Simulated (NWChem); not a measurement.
# GaNH5F; SMILES of its parts N.[F][GaH2]

```xyz
8

Ga    -0.4349     0.2911     0.0000
H     -1.1390     0.3931     1.4118
H     -1.1390     0.3931    -1.4118
F      1.2577     0.9049     0.0000
N      0.3853    -1.7090     0.0000
H      1.3767    -1.4629     0.0000
H      0.1833    -2.2641    -0.8297
H      0.1833    -2.2641     0.8297
```
Atoms are numbered in this order, from 1.

Results from NWChem. Pople sets run with spherical d functions. Geometry: optimised at B3LYP/6-31G* (spherical d). Vertical excitations in the gas phase; the lowest state need not have the same character in each row.

Problem. Among these, which level gives the highest value of “lowest excitation, singlet (eV)”?
(A) B3LYP/6-31G*, TDA
(B) LDA (Slater exchange, VWN5)/6-31G*, TDA
(C) PBE/6-31G*, TDA
(D) LRC-wPBEh/6-31G*, TDA

Solution. D, LRC-wPBEh/6-31G*, TDA. Values: LDA (Slater exchange, VWN5)/6-31G*, TDA 5.61; PBE/6-31G*, TDA 5.65; B3LYP/6-31G*, TDA 6.36; LRC-wPBEh/6-31G*, TDA 6.86
